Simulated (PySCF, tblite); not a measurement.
Isomers of C5H6ClF2O (doublet state), one GFN2-xTB conformer each. Single-point energies are computed at B3LYP/pcH-1 (PySCF, gas phase, no added dispersion term), electronic only. GFN2-xTB treats the open shell by occupation alone, and not every SCF solution was tested for stability.

| SMILES | GFN2-xTB relative energy (kcal/mol) |
| --- | --- |
| [CH2]O[C@@H]1C[C@@H]1C(F)(F)Cl | 30.8 |
| F[C@@H]1OC[CH]C[C@]1(F)Cl | 4.2 |
| F[C@@H]1O[CH]CC[C@]1(F)Cl | 0.0 |
| CO[C@H]1C[C]1C(F)(F)Cl | 35.0 |
| CO[C@@H]1[CH][C@@H]1C(F)(F)Cl | 42.1 |
| O/[C]=C(/CCl)CC(F)F | 31.1 |

Conformers: `[CH2:1][O:2][C@@H:3]1[CH2:4][C@@H:5]1[C:6]([F:7])([F:8])[Cl:9]` (doublet state) with H–C1–O2–C3 174° and 19°, C1–O2–C3–C4 172°, C4–C5–C6–F7 -18°; `[F:1][C@@H:2]1[O:3][CH2:4][CH:5][CH2:6][C@:7]1([F:8])[Cl:9]` (doublet state) with F1–C2–O3–C4 -66°, C2–O3–C4–C5 -52°, O3–C4–C5–C6 51°, C4–C5–C6–C7 -50°; `[F:1][C@@H:2]1[O:3][CH:4][CH2:5][CH2:6][C@:7]1([F:8])[Cl:9]` (doublet state) with F1–C2–O3–C4 -78°, C2–O3–C4–C5 -37°, O3–C4–C5–C6 40°, C4–C5–C6–C7 -49°; `[CH3:1][O:2][C@H:3]1[CH2:4][C:5]1[C:6]([F:7])([F:8])[Cl:9]` (doublet state) with C1–O2–C3–C4 -164°, C4–C5–C6–F7 -79°; `[CH3:1][O:2][C@@H:3]1[CH:4][C@@H:5]1[C:6]([F:7])([F:8])[Cl:9]` (doublet state) with C1–O2–C3–C4 -110°, C4–C5–C6–F7 -16°; `[OH:1]/[C:2]=[C:3](/[CH2:4][Cl:5])[CH2:6][CH:7]([F:8])[F:9]` (doublet state) with H–O1–C2–C3 -146°, C2–C3–C4–Cl5 -102°, C2–C3–C6–C7 -94°, C3–C6–C7–F8 -69°.

**Question.** What does B3LYP/pcH-1 give for the same structures?

**Answer.** 
| SMILES | B3LYP/pcH-1 E (Eh) | B3LYP/pcH-1 (kcal/mol) | GFN2-xTB (kcal/mol) | point group |
| --- | --- | --- | --- | --- |
| F[C@@H]1O[CH]CC[C@]1(F)Cl | -929.21730 | 0.0 | 0.0 | C1 |
| F[C@@H]1OC[CH]C[C@]1(F)Cl | -929.21257 | 3.0 | 4.2 | C1 |
| O/[C]=C(/CCl)CC(F)F | -929.19006 | 17.1 | 31.1 | C1 |
| [CH2]O[C@@H]1C[C@@H]1C(F)(F)Cl | -929.16879 | 30.4 | 30.8 | C1 |
| CO[C@H]1C[C]1C(F)(F)Cl | -929.15673 | 38.0 | 35.0 | C1 |
| CO[C@@H]1[CH][C@@H]1C(F)(F)Cl | -929.15071 | 41.8 | 42.1 | C1 |

Both levels put the same isomer lowest; measured from each level's own lowest isomer, the values differ by up to 14.0 kcal/mol (O/[C]=C(/CCl)CC(F)F: 31.1 against 17.1). As drawn, the highest has a three-membered ring and two fluorines on one carbon, which the lowest lacks. Neighbours under 5.0 kcal/mol apart (F[C@@H]1O[CH]CC[C@]1(F)Cl and F[C@@H]1OC[CH]C[C@]1(F)Cl; CO[C@H]1C[C]1C(F)(F)Cl and CO[C@@H]1[CH][C@@H]1C(F)(F)Cl) can change places with a better method, another conformer or zero-point energy.

**Question.** What happens when harmonic zero-point energies from GFN2-xTB frequencies are added?

**Answer.** 
```
                        SMILES  ZPE (kcal/mol)  electronic (kcal/mol)  with ZPE (kcal/mol)
     F[C@@H]1O[CH]CC[C@]1(F)Cl            64.4                    0.0                  0.0
     F[C@@H]1OC[CH]C[C@]1(F)Cl            63.7                    3.0                  2.3
           O/[C]=C(/CCl)CC(F)F            63.2                   17.1                 16.0
[CH2]O[C@@H]1C[C@@H]1C(F)(F)Cl            62.3                   30.4                 28.4
        CO[C@H]1C[C]1C(F)(F)Cl            62.6                   38.0                 36.2
 CO[C@@H]1[CH][C@@H]1C(F)(F)Cl            62.4                   41.8                 39.8
```

The zero-point energies span 2.1 kcal/mol. The order is unchanged.

Wall-clock times with 15 atoms in the input: PySCF (6 runs), 2.1 to 3.3 min each. They ran on one thread of various AMD EPYC and Arm Neoverse processors. The hosts were shared with other jobs.
